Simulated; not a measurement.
AlCl₂ (SMILES [Cl][Al][Cl]), doublet, geometry from GFN2-xTB (such geometries of metal compounds can be far from the true shape).

The input:
Input:
```yaml
crystal:
  periodic: [false, false, false]
  atoms:
    - {symbol: Al, position_ang: [0.00160221, 0.63542259, 0.02351302]}
    - {symbol: Cl, position_ang: [1.85128917, -0.24859337, 0.01717242]}
    - {symbol: Cl, position_ang: [-1.85251440, -0.23731802, -0.03515296]}
basis:
  gaussian:
    orbitals: cc-pVDZ
hamiltonian:
  xc: r2scan
magnetization: {spin_polarized: true, initial_magnetization: 1}
```

What does this run give for the number of basis functions, total energy, <S^2>?


```
Quantity                          Result
-------------------------  -------------
number of basis functions             54
total energy               -1162.8439 Eh
<S^2>                              0.753
```
